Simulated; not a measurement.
Program: an electronic-structure code.

The input (input.yaml):

```yaml
crystal:
  periodic: [false, false, false]
  atoms:
    - { symbol: Si, position_ang: [0.054513, -0.22104, 0.006934] }
    - { symbol: H, position_ang: [0.360651, -0.481392, 1.375897] }
    - { symbol: O, position_ang: [1.416257, -0.172019, -0.898806] }
    - { symbol: Si, position_ang: [2.649161, -1.267607, -0.953177] }
    - { symbol: H, position_ang: [2.205984, -2.506293, -1.501975] }
    - { symbol: H, position_ang: [3.68648, -0.735298, -1.767659] }
    - { symbol: H, position_ang: [3.156587, -1.525574, 0.35396] }
    - { symbol: F, position_ang: [-0.595042, 1.2471, -0.112516] }
    - { symbol: C, position_ang: [-1.154872, -1.486912, -0.610685] }
    - { symbol: H, position_ang: [-2.07916, -1.44214, -0.050291] }
    - { symbol: H, position_ang: [-1.39755, -1.334757, -1.653886] }
    - { symbol: H, position_ang: [0.204513, -0.12104, 0.006934] }
basis:
  gaussian: { orbitals: STO-3G }
hamiltonian:
  xc: hf
md:
  timestep: 0.5
  n_steps: 25
  ensemble: nvt_nose_hoover
  temperature: 300.0
  initial_velocities: maxwell_boltzmann
  seed: 383535
  nose_hoover: { tau: 300.0, chain_length: 1 }
  masses: [{ species: H, mass: 2.014 }]
```

Run as:

```bash
$ dft run input.yaml --threads 1 --pin off --max-ram 2048MiB --backend cpu --events-out ev --progress --plain --runs-dir out
```

Question: What happens when this is run, and what is wrong with the input?

Answer: The last atom was typed 0.18 Å from the first. The program accepted the input, but its numbers aren't properties of this system. All steps were run.

```
md step     0: t =     0.00 fs  T =   300.0 K  F+E_penalty+E_count = -20888.75364269 eV  E_kin = 0.387780 eV  conserved = -20888.36586269 eV  (35 SCF iters)
md step     1: t =     0.50 fs  T = 2495493.1 K  F+E_penalty+E_count = -21338.33826771 eV  E_kin = 3225.674383 eV  conserved = -18093.88790219 eV  (51 SCF iters)
md step     2: t =     1.00 fs  T = 2378575.1 K  F+E_penalty+E_count = -21334.01639504 eV  E_kin = 3074.546201 eV  conserved = -18095.78398346 eV  (52 SCF iters)
md step     3: t =     1.50 fs  T = 2170010.8 K  F+E_penalty+E_count = -21328.57162948 eV  E_kin = 2804.955961 eV  conserved = -18095.79520348 eV  (59 SCF iters)
md step     4: t =     2.00 fs  T = 1900275.9 K  F+E_penalty+E_count = -21321.40721568 eV  E_kin = 2456.296619 eV  conserved = -18095.82502971 eV  (61 SCF iters)
md step     5: t =     2.50 fs  T = 1605247.4 K  F+E_penalty+E_count = -21313.21695293 eV  E_kin = 2074.942720 eV  conserved = -18095.72967808 eV  (72 SCF iters)
md step     6: t =     3.00 fs  T = 1316194.7 K  F+E_penalty+E_count = -21306.15058977 eV  E_kin = 1701.313295 eV  conserved = -18095.54776969 eV  (98 SCF iters)
md step     7: t =     3.50 fs  T = 1054731.0 K  F+E_penalty+E_count = -21302.77479559 eV  E_kin = 1363.345228 eV  conserved = -18095.47755673 eV  (69 SCF iters)
md step     8: t =     4.00 fs  T = 831125.0 K  F+E_penalty+E_count = -21303.62303036 eV  E_kin = 1074.312179 eV  conserved = -18095.57198961 eV  (59 SCF iters)
md step     9: t =     4.50 fs  T = 646666.9 K  F+E_penalty+E_count = -21306.97103737 eV  E_kin = 835.881622 eV  conserved = -18095.71007319 eV  (60 SCF iters)
md step    10: t =     5.00 fs  T = 497953.6 K  F+E_penalty+E_count = -21310.74955015 eV  E_kin = 643.654758 eV  conserved = -18095.79284487 eV  (63 SCF iters)
md step    11: t =     5.50 fs  T = 380104.3 K  F+E_penalty+E_count = -21313.90553513 eV  E_kin = 491.322857 eV  conserved = -18095.81949742 eV  (203 SCF iters)
md step    12: t =     6.00 fs  T = 288103.0 K  F+E_penalty+E_count = -21316.29233124 eV  E_kin = 372.401949 eV  conserved = -18095.82372021 eV  (60 SCF iters)
md step    13: t =     6.50 fs  T = 217194.0 K  F+E_penalty+E_count = -21318.08308807 eV  E_kin = 280.744906 eV  conserved = -18095.82591132 eV  (64 SCF iters)
md step    14: t =     7.00 fs  T = 163079.7 K  F+E_penalty+E_count = -21319.43738245 eV  E_kin = 210.796859 eV  conserved = -18095.83031590 eV  (61 SCF iters)
md step    15: t =     7.50 fs  T = 122070.5 K  F+E_penalty+E_count = -21320.44415217 eV  E_kin = 157.788370 eV  conserved = -18095.83506252 eV  (62 SCF iters)
md step    16: t =     8.00 fs  T = 91142.4 K  F+E_penalty+E_count = -21321.16036927 eV  E_kin = 117.810631 eV  conserved = -18095.83845013 eV  (60 SCF iters)
md step    17: t =     8.50 fs  T = 67899.8 K  F+E_penalty+E_count = -21321.64090430 eV  E_kin = 87.767280 eV  conserved = -18095.84021836 eV  (60 SCF iters)
md step    18: t =     9.00 fs  T = 50484.3 K  F+E_penalty+E_count = -21321.94335226 eV  E_kin = 65.255983 eV  conserved = -18095.84089591 eV  (58 SCF iters)
md step    19: t =     9.50 fs  T = 37469.9 K  F+E_penalty+E_count = -21322.12177798 eV  E_kin = 48.433656 eV  conserved = -18095.84101821 eV  (85 SCF iters)
md step    20: t =    10.00 fs  T = 27769.5 K  F+E_penalty+E_count = -21322.22126027 eV  E_kin = 35.894906 eV  conserved = -18095.84092839 eV  (54 SCF iters)
md step    21: t =    10.50 fs  T = 20557.4 K  F+E_penalty+E_count = -21322.27617852 eV  E_kin = 26.572536 eV  conserved = -18095.84078425 eV  (56 SCF iters)
md step    22: t =    11.00 fs  T = 15208.9 K  F+E_penalty+E_count = -21322.31115934 eV  E_kin = 19.659035 eV  conserved = -18095.84063950 eV  (56 SCF iters)
md step    23: t =    11.50 fs  T = 11252.8 K  F+E_penalty+E_count = -21322.34305416 eV  E_kin = 14.545403 eV  conserved = -18095.84050256 eV  (55 SCF iters)
md step    24: t =    12.00 fs  T =  8334.9 K  F+E_penalty+E_count = -21322.38296281 eV  E_kin = 10.773752 eV  conserved = -18095.84037190 eV  (55 SCF iters)
md step    25: t =    12.50 fs  T =  6189.6 K  F+E_penalty+E_count = -21322.43786334 eV  E_kin = 8.000695 eV  conserved = -18095.84025089 eV  (335 SCF iters)
Total energy: -21322.43786334 eV, -783.5851386103 hartree
Atom 0 at    -1.365958    -0.964215     0.320836 Å, force     2.762739     5.113559    -6.906132 eV/Å
Atom 1 at    -0.177005    -0.786775     1.104978 Å, force    -0.765551    -2.012253     1.728231 eV/Å
Atom 2 at     1.411564    -0.131918    -0.896345 Å, force    -0.213572     0.128232    -0.029602 eV/Å
Atom 3 at     2.643556    -1.273227    -0.958689 Å, force     0.797138    -0.307267     0.240174 eV/Å
Atom 4 at     2.216083    -2.516762    -1.485213 Å, force    -0.140956    -0.062887    -0.283731 eV/Å
Atom 5 at     3.733918    -0.734192    -1.719485 Å, force    -0.165421    -0.074422    -0.054674 eV/Å
Atom 6 at     3.154061    -1.543219     0.350538 Å, force    -0.107817     0.191517     0.061533 eV/Å
Atom 7 at    -0.618214     1.157255    -0.121967 Å, force    -3.516534    -6.031710     1.058689 eV/Å
Atom 8 at    -1.498438    -2.134108    -1.192086 Å, force     1.152176     2.992002     0.105983 eV/Å
Atom 9 at    -2.683173    -1.909925    -0.093644 Å, force     0.610912     1.557166     1.638820 eV/Å
Atom 10 at    -1.670232    -1.407351    -2.134647 Å, force    -0.405235    -1.488320     2.441012 eV/Å
Atom 11 at    23.755121    15.582272    -0.023078 Å, force    -0.007876    -0.005618    -0.000302 eV/Å
Dipole moment:    -0.702828    -0.704630     0.377011 e Å
```

The run behind this (12 atoms in its input) took 12 s on one thread of AMD EPYC 9R45 (Zen 5), with a peak memory of 0.11 GiB. The host was shared, and the program was a development build.
